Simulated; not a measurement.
The numbers below are computed, except where a source is named.
Species: Ra43+. Configuration: [Kr] 4d9. Level of theory: non-relativistic Kohn-Sham, LDA (Slater exchange, Perdew-Wang correlation), spin-unpolarised, spherical densities, point nucleus; relativity is left out, which matters for an element this heavy (a radial shooting solver on a logarithmic mesh with Libxc functionals).

Unscreened Slater integrals over Kohn-Sham orbitals (eV).

\begin{tabular}{lr}
integral & value \\ \hline
F0(4d,4d) & 71.451 \\
F2(4d,4d) & 36.514 \\
F4(4d,4d) & 24.890 \\
F0(4d,4p) & 70.058 \\
F2(4d,4p) & 35.886 \\
G1(4d,4p) & 43.522 \\
G3(4d,4p) & 28.174 \\
F0(4d,4s) & 69.609 \\
G2(4d,4s) & 33.148 \\
F0(4d,3d) & 91.463 \\
F2(4d,3d) & 27.122 \\
F4(4d,3d) & 13.627 \\
G0(4d,3d) & 8.3905 \\
G2(4d,3d) & 10.822 \\
G4(4d,3d) & 8.5878 \\
F0(4p,4p) & 68.990 \\
F2(4p,4p) & 36.070 \\
F0(4p,4s) & 68.574 \\
G1(4p,4s) & 46.171 \\
F0(4p,3d) & 87.897 \\
F2(4p,3d) & 24.545 \\
G1(4p,3d) & 7.8620 \\
G3(4p,3d) & 7.9229 \\
F0(4s,4s) & 68.213 \\
F0(4s,3d) & 86.598 \\
G2(4s,3d) & 7.4275 \\
F0(3d,3d) & 167.53 \\
F2(3d,3d) & 86.296 \\
F4(3d,3d) & 55.741 \\
\end{tabular}

Derived for the open shells (J is the average intra-shell exchange parameter used in DFT+U). 4d: Racah B = F2/49 - 5 F4/441 = 0.4630 eV, C = 35 F4/441 = 1.975 eV, C/B = 4.27, F4/F2 = 0.682, J = (F2 + F4)/14 = 4.386 eV.

The run behind this needed 0.07 s on one thread (processor not recorded).
